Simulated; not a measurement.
Born–Oppenheimer molecular dynamics of BClFH$_{2}$N (6 atoms, charge 0, multiplicity 1). It starts from a relaxed structure.

Computed with RKS PBE0/def2-SVP.

| Quantity | Value |
| --- | --- |
| ensemble | NVE (velocity Verlet) |
| time step | 0.25 fs |
| steps asked | 250 |
| starting velocities drawn for | 1500 K |
| seed | 350859 |

Frames 2.5 fs apart, positions in Å.

Velocities at 5 fs (Å/ps):

```
B 4.05 -8.93 -4.95
N -5.01 6.12 -5.80
H 21.14 -35.37 -9.72
H -25.04 -12.58 -39.18
Cl 0.05 0.41 1.19
F 1.51 2.35 7.46
```

```xyz
6
Properties=species:S:1:pos:R:3 time_fs=5 energy_less_start_eV=0.358 T=808
B 0.044 -0.061 0.030
N -0.025 0.034 1.442
H -0.849 -0.278 1.956
H 0.939 0.040 1.780
Cl 1.531 0.121 -0.828
F -1.100 -0.107 -0.558
6
Properties=species:S:1:pos:R:3 time_fs=7.5 energy_less_start_eV=0.509 T=517
B 0.052 -0.081 0.025
N -0.035 0.049 1.424
H -0.785 -0.363 1.940
H 0.885 0.003 1.731
Cl 1.532 0.122 -0.825
F -1.099 -0.102 -0.542
6
Properties=species:S:1:pos:R:3 time_fs=10 energy_less_start_eV=0.475 T=582
B 0.057 -0.095 0.032
N -0.043 0.063 1.400
H -0.729 -0.450 1.948
H 0.904 -0.040 1.792
Cl 1.534 0.123 -0.824
F -1.104 -0.098 -0.534
6
Properties=species:S:1:pos:R:3 time_fs=12.5 energy_less_start_eV=0.596 T=348
B 0.056 -0.103 0.043
N -0.042 0.072 1.383
H -0.681 -0.517 1.944
H 0.891 -0.070 1.886
Cl 1.538 0.123 -0.824
F -1.114 -0.097 -0.533
6
Properties=species:S:1:pos:R:3 time_fs=15 energy_less_start_eV=0.550 T=438
B 0.052 -0.105 0.050
N -0.029 0.074 1.385
H -0.649 -0.538 1.901
H 0.801 -0.061 1.939
Cl 1.543 0.124 -0.825
F -1.127 -0.098 -0.538
6
Properties=species:S:1:pos:R:3 time_fs=17.5 energy_less_start_eV=0.458 T=614
B 0.044 -0.099 0.049
N -0.012 0.071 1.404
H -0.681 -0.536 1.842
H 0.760 -0.019 1.990
Cl 1.549 0.124 -0.827
F -1.142 -0.101 -0.547
6
Properties=species:S:1:pos:R:3 time_fs=20 energy_less_start_eV=0.318 T=884
B 0.035 -0.086 0.042
N 0.002 0.064 1.429
H -0.775 -0.519 1.793
H 0.822 0.039 2.072
Cl 1.554 0.123 -0.829
F -1.156 -0.106 -0.558
6
Properties=species:S:1:pos:R:3 time_fs=22.5 energy_less_start_eV=0.344 T=835
B 0.025 -0.065 0.036
N 0.016 0.049 1.460
H -0.850 -0.451 1.760
H 0.846 0.097 2.102
Cl 1.560 0.122 -0.832
F -1.169 -0.113 -0.572
6
Properties=species:S:1:pos:R:3 time_fs=25 energy_less_start_eV=0.334 T=854
B 0.018 -0.037 0.037
N 0.028 0.030 1.488
H -0.870 -0.334 1.767
H 0.801 0.137 2.078
Cl 1.565 0.121 -0.836
F -1.179 -0.121 -0.585
6
Properties=species:S:1:pos:R:3 time_fs=27.5 energy_less_start_eV=0.244 T=1029
B 0.011 -0.005 0.048
N 0.033 0.008 1.499
H -0.885 -0.203 1.845
H 0.802 0.171 2.102
Cl 1.569 0.120 -0.840
F -1.185 -0.130 -0.598
6
Properties=species:S:1:pos:R:3 time_fs=30 energy_less_start_eV=0.248 T=1021
B 0.005 0.027 0.066
N 0.032 -0.014 1.495
H -0.900 -0.066 1.974
H 0.831 0.203 2.152
Cl 1.571 0.119 -0.843
F -1.187 -0.138 -0.608
6
Properties=species:S:1:pos:R:3 time_fs=32.5 energy_less_start_eV=0.293 T=934
B -0.003 0.056 0.087
N 0.029 -0.035 1.491
H -0.845 0.072 2.075
H 0.799 0.212 2.126
Cl 1.572 0.118 -0.846
F -1.182 -0.145 -0.616
```

Of the whole run (62 fs, mean temperature of the second half 739 K): The conserved energy stayed within 0.12 meV per atom of its start (net change 0.041 meV per atom), so the integration is sound. Over the second half the temperature averaged 0.49 of the 1500 K drawn at the start: a run that starts near a minimum puts about half its kinetic energy into the potential. A run of 0.062 ps of so small a system gives no equilibrium averages.

Time of the run: 8.3 min on 1 thread of Arm Neoverse V1, on a shared host, peak memory 0.12 GiB.
